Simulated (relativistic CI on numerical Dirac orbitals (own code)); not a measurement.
## Forbidden lines of Lr LXXVI

These numbers are calculated, not measured: Dirac-Coulomb-Breit CI, separate exchange-only KLI orbitals for each configuration, a model potential for QED, unscaled Slater integrals (own radial code, finite nucleus).

CI space (outside the closed core [Ne]): 3s²3p⁶3d¹⁰, 3s²3p⁶3d⁹4s, 3s²3p⁶3d⁹4p, 3s²3p⁶3d⁹4d, 3s²3p⁵3d¹⁰4s, 3s²3p⁶3d⁹4f, 3s²3p⁶3d⁸4s², 3s²3p⁵3d¹⁰4p, 3s²3p⁶3d⁸4s4p, 3s²3p⁵3d¹⁰4d, 3s²3p⁶3d⁸4s4d, 3s²3p⁶3d⁹5s, 3s²3p⁶3d⁸4p², 3s²3p⁵3d⁹4s², 3s²3p⁵3d¹⁰4f, 3s3p⁶3d¹⁰4s, 3s²3p⁶3d⁹5p, 3s²3p⁶3d⁸4p4d, 3s²3p⁶3d⁹5d, 3s²3p⁵3d⁹4s4p, 3s²3p⁶3d⁹5f, 3s²3p⁶3d⁹5g, 3s²3p⁶3d⁸4d², 3s3p⁶3d¹⁰4p, 3s²3p⁵3d⁹4s4d, 3s²3p⁵3d⁹4p², 3s²3p⁴3d¹⁰4s², 3s²3p⁶3d⁹6s, 3s3p⁶3d⁹4s², 3s²3p⁵3d¹⁰5s, 3s3p⁶3d¹⁰4d, 3s²3p⁵3d⁹4p4d, 3s²3p⁶3d⁹6p, 3s²3p⁶3d⁹6d, 3s²3p⁴3d¹⁰4s4p, 3s²3p⁵3d¹⁰5p. Levels of other configurations are missing.

| λ vac (Å) | Lower | Upper | Type | A (s⁻¹) | gf | Branching (%) |
| --- | --- | --- | --- | --- | --- | --- |
| 1.6634 | 3s²3p⁶3d¹⁰ ¹S0 [1] | 3s²3p⁵3d¹⁰4f ³F2 [219] | E2 | 7.53e+12 | 1.56e-02 | 6.4 |
| 1.7528 | 3s²3p⁶3d¹⁰ ¹S0 [1] | 3s²3p⁶3d⁹5g ¹D2 [173] | E2 | 3.97e+12 | 9.15e-03 | 2.6 |
| 1.8336 | 3s²3p⁶3d¹⁰ ¹S0 [1] | 3s²3p⁶3d⁹5g ¹D2 [134] | E2 | 5.01e+12 | 1.26e-02 | 3.2 |
| 2.1391 | 3s²3p⁶3d¹⁰ ¹S0 [1] | 3s²3p⁵3d¹⁰4f ¹D2 [79] | E2 | 6.83e+12 | 2.34e-02 | 49.7 |
| 2.1577 | 3s²3p⁶3d¹⁰ ¹S0 [1] | 3s²3p⁵3d¹⁰4f ³D2 [74] | E2 | 1.74e+11 | 6.06e-04 | 2.4 |
| 2.4129 | 3s²3p⁶3d¹⁰ ¹S0 [1] | 3s²3p⁵3d¹⁰4p ³P2 [56] | E2 | 3.95e+11 | 1.72e-03 | 2.2 |
| 2.5357 | 3s²3p⁶3d¹⁰ ¹S0 [1] | 3s²3p⁶3d⁹4d ³D2 [49] | E2 | 9.20e+10 | 4.44e-04 | 6.7 |
| 2.6801 | 3s²3p⁶3d⁹4s ³D3 [2] | 3s²3p⁶3d⁸4s4d ³P2 [389] | E2 | 3.95e+11 | 2.13e-03 | 17.4 |
| 2.6817 | 3s²3p⁶3d⁹4s ¹D2 [3] | 3s²3p⁶3d⁸4s4d ¹F3 [390] | E2 | 1.66e+11 | 1.25e-03 | 7.7 |
| 2.6849 | 3s²3p⁶3d⁹4s ¹D2 [3] | 3s²3p⁶3d⁸4s4d ³P1 [388] | E2 | 1.52e+11 | 4.92e-04 | 9.4 |
| 2.6871 | 3s²3p⁶3d⁹4s ¹D2 [3] | 3s²3p⁶3d⁸4s4d ³F4 [386] | E2 | 2.25e+11 | 2.19e-03 | 9.9 |
| 2.6877 | 3s²3p⁶3d⁹4s ¹D2 [3] | 3s²3p⁶3d⁸4s4d ³P2 [385] | E2 | 1.74e+11 | 9.42e-04 | 9.1 |
| 2.6878 | 3s²3p⁶3d⁹4s ³D3 [2] | 3s²3p⁶3d⁸4s4d ³F4 [383] | E2 | 1.31e+11 | 1.28e-03 | 8.5 |
| 2.6884 | 3s²3p⁶3d⁹4s ³D3 [2] | 3s²3p⁶3d⁸4s4d ³D3 [382] | E2 | 1.34e+11 | 1.02e-03 | 6.0 |
| 2.6936 | 3s²3p⁶3d⁹4s ³D3 [2] | 3s²3p⁶3d⁸4s4d ³G5 [378] | E2 | 2.33e+11 | 2.79e-03 | 14.6 |
| 2.6976 | 3s²3p⁶3d⁹4s ¹D2 [3] | 3s²3p⁶3d⁸4s4d ¹P1 [375] | E2 | 1.44e+11 | 4.70e-04 | 8.5 |
| 2.7125 | 3s²3p⁶3d¹⁰ ¹S0 [1] | 3s²3p⁶3d⁹4d ¹D2 [29] | E2 | 3.48e+11 | 1.92e-03 | 21.0 |
| 2.7403 | 3s²3p⁶3d⁹4s ³D3 [2] | 3s²3p⁵3d⁹4s4p ³G5 [327] | E2 | 2.59e+11 | 3.21e-03 | 2.9 |
| 2.7406 | 3s²3p⁶3d¹⁰ ¹S0 [1] | 3s²3p⁵3d¹⁰4p ³D2 [23] | E2 | 2.92e+11 | 1.64e-03 | 2.8 |
| 3.2714 | 3s²3p⁶3d⁹4s ¹D2 [3] | 3s²3p⁶3d⁸4s² ¹G4 [187] | E2 | 5.07e+10 | 7.33e-04 | 26.3 |
| 3.2789 | 3s²3p⁶3d⁹4p ³F°3 [5] | 3s²3p⁶3d⁸4s4p ³H°5 [212] | E2 | 6.09e+10 | 1.08e-03 | 54.5 |
| 3.2802 | 3s²3p⁶3d⁹4s ³D2 [7] | 3s²3p⁶3d⁸4s² ³F2 [228] | E2 | 1.01e+11 | 8.11e-04 | 39.7 |
| 3.2854 | 3s²3p⁶3d⁹4p ³F°4 [10] | 3s²3p⁶3d⁸4s4p ³H°6 [344] | E2 | 5.96e+10 | 1.25e-03 | 93.0 |
| 3.3203 | 3s²3p⁶3d¹⁰ ¹S0 [1] | 3s²3p⁶3d⁹4s ³D2 [7] | E2 | 5.61e+10 | 4.64e-04 | 99.5 |
| 3.5733 | 3s²3p⁶3d⁹4s ³D2 [7] | 3s²3p⁶3d⁸4s² ¹G4 [187] | E2 | 6.40e+10 | 1.10e-03 | 33.1 |
| 3.5794 | 3s²3p⁶3d⁹4s ¹D2 [3] | 3s²3p⁶3d⁸4s² ¹D2 [147] | E2 | 1.00e+11 | 9.63e-04 | 60.6 |
| 3.5909 | 3s²3p⁶3d⁹4s ³D3 [2] | 3s²3p⁶3d⁸4s² ³F4 [144] | E2 | 8.46e+10 | 1.47e-03 | 66.6 |
| 3.5987 | 3s²3p⁶3d⁹4p ³P°2 [4] | 3s²3p⁶3d⁸4s4p ³D°3 [167] | E2 | 1.06e+11 | 1.44e-03 | 52.2 |
| 3.6010 | 3s²3p⁶3d⁹4p ³F°3 [5] | 3s²3p⁶3d⁸4s4p ³F°4 [166] | E2 | 9.54e+10 | 1.67e-03 | 53.2 |
| 3.6318 | 3s²3p⁶3d¹⁰ ¹S0 [1] | 3s²3p⁶3d⁹4s ¹D2 [3] | E2 | 7.13e+10 | 7.05e-04 | 100.0 |

Terms are leading LS components. Brackets give the number of a level in order of energy, since labels repeat. The list gives strong lines, with weight on those to low levels, among the lowest 400 of 2323 levels, so that lines to higher ones, which can be the strongest, are missing. Levels whose partners in the same complex of configurations lie outside the list can be far off, and so can their lines. Rates are taken at the computed energies, electric ones in the length gauge.

At this charge energies of transitions that change n are usually good to better than 1 %, and those within a shell (Δn = 0) to a few per cent.

LS names give the leading component of a level, which can be under half, so a name can repeat, a term be missing and a line seem to break the LS rules.

Run time: the calculation behind this took 4.4 s (wall time) on one thread (processor not recorded).
